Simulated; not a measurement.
Results of a calculation; reference values are marked as such.
Q: The rutherfordium ion Rf4+, [Rn] 5f14. Level of theory: non-relativistic Kohn-Sham, exchange-only LDA, spin-polarised, spherical densities, point nucleus (a radial shooting solver on a logarithmic mesh with Libxc functionals). Every spin shell is full or empty, so the densities are truly spherical. Functionals are evaluated on that one density, not self-consistently. Rank these exchange functionals by their error against the exact value of the orbitals, and give that value: LDA, B88, PBEsol, revPBE, PW91, PW86, WC, revTPSS, MS2, TASK.

A: Exact: -526.927 hartree. From best to worst, with 100 (|E| - |E exact|)/|E exact| (equal figures are ties): PW91 +0.05, B88 +0.07, revPBE -0.24, PW86 -0.46, WC -0.54, MS2 -0.67, revTPSS -0.86, PBEsol -1.59, TASK -1.61, LDA -3.35.

Cost: the calculation behind this took 0.36 s on one thread (processor not recorded).
